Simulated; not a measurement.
Reactions of `[F][GeH2][I]`.

Gas-phase electronic energies from the program, PBE0-D4/def2-TZVP geometries. CCSD(T)/CBS adds triple-zeta CCSD(T) − MP2 to the extrapolated MP2 energy (def2 sets, frozen cores). This one scheme is used for every species, atoms too. DFT in def2-TZVPP. B3LYP here is the variant with VWN-RPA as its local correlation; programs differ in this. Open shells (•) are unrestricted, without spin–orbit coupling. Spin–orbit coupling would lower the free atoms: a little for F; clearly for Ge; strongly for I. Elements past krypton have def2 core potentials. Bonds to Ge, I, Se are less sure, by a few kJ/mol each and by 10 to 20 or more in all where they break to atoms, as the def2 sets lack core-valence functions. Scalar relativity is left out up to krypton. One conformer a species, not always the lowest.

| reaction | MP2/CBS(def2) (kJ/mol) | B3LYP-D4 (kJ/mol) | CCSD/CBS(def2) (kJ/mol) | B2PLYP (kJ/mol) |
| --- | --- | --- | --- | --- |
| `[F][GeH2][I]` → F• + `[GeH2][I]`• | 571 | 512 | 527 | 521 |
| `[F][GeH2][I]` + `[CH3][GeH2][SeH]` → `[GeH3][I]` + `[CH3][GeH]([F])[SeH]` | -15 | -15 | -16 | -15 |
| `[F][GeH2][I]` → `[F][GeH2]`• + I• | 354 | 304 | 325 | 308 |
| `[F][GeH2][I]` + `C[SiH2][SiH](F)F` → `[CH3][GeH2][I]` + `F[SiH2][SiH](F)F` | -65 | -53 | -64 | -56 |
| `[F][GeH2][I]` + `BC` → `B[CH2][GeH2][F]` + HI | 76 | 78 | 72 | 76 |
| `[F][GeH2][I]` + H₂ → `[GeH3][I]` + H–F | 35 | 41 | 29 | 39 |
| `[F][GeH2][I]` → F• + Ge• + 2 H• + I• | 1393 | 1326 | 1339 | 1324 |

(1) Give the CCSD(T)/CBS values in the same order. (Best estimate.)

Largest T1 diagnostic: 0.014, for `[F][GeH2]`•.

Results:

(1) Computed: 538, -16, 335, -62, 71, 31, 1363 kJ/mol.

Wall-clock times of runs on species here (2 to 11 atoms): PBE0-D4/def2-TZVPP single point (14 runs), 0.05 to 4.8 s each; PBE0-D4/def2-TZVP vibrational analysis (13 runs), 0.15 s to 3 min each. They ran on 2 to 4 threads of various AMD EPYC, Arm Neoverse and Intel Xeon processors (where recorded). Some hosts were shared, and the program was a development build.
